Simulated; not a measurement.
Input (RI-MP2/def2-QZVPPD):
A basis named .json is the Basis Set Exchange file of that set.

Input:
```yaml
crystal:
  periodic: [false, false, false]
  atoms:
    - {symbol: Cs, position_ang: [-0.00000000, -0.00000000, -2.36930431]}
    - {symbol: Cs, position_ang: [0.00000000, 0.00000000, 2.36930431]}
basis:
  gaussian:
    orbitals: def2-QZVPPD.json
    fitting: {mean_field: def2-universal-jkfit, correlation: def2-QZVPPD-RIFIT.json}
total_charge: 1
magnetization: {spin_polarized: true, initial_magnetization: 1}
correlation: {method: mp2, electrons: outside_noble_gas}
```

Output:

```
Functional definition: HF
integrals: 0.04 GiB planned
260 factors; integrals over basis functions are off by at most 3.5e-1 eV
342 factors; integrals over basis functions are off by at most 3.4e-1 eV
mean field: 0.19 GiB planned
mean field evaluation 1: about -1077.3990 eV, gradient 2.2e0 eV
mean field evaluation 2: about -1077.5352 eV, gradient 9.7e-1 eV
mean field evaluation 4: about -1077.6246 eV, gradient 2.1e-1 eV
mean field evaluation 8: about -1077.5167 eV, gradient 1.5e0 eV
mean field -1077.62813103 eV, -39.6021033727 hartree, gradient 7.2e-6 eV, S^2 0.750601; 2 other end points of the search recorded, 0 dependent functions left out
8 core orbitals not correlated
reference -1077.62813103 eV, -39.6021033727 hartree; 1, 0 occupied and 115, 116 virtual orbitals, 342 factors
second order 0.00000000 eV of doubles, -0.00000000 eV of singles
Total energy: -1077.62813103 eV, -39.6021033727 hartree
```

This state (charge 1, doublet) is run at the relaxed geometry of the species with charge 0 and multiplicity 1.
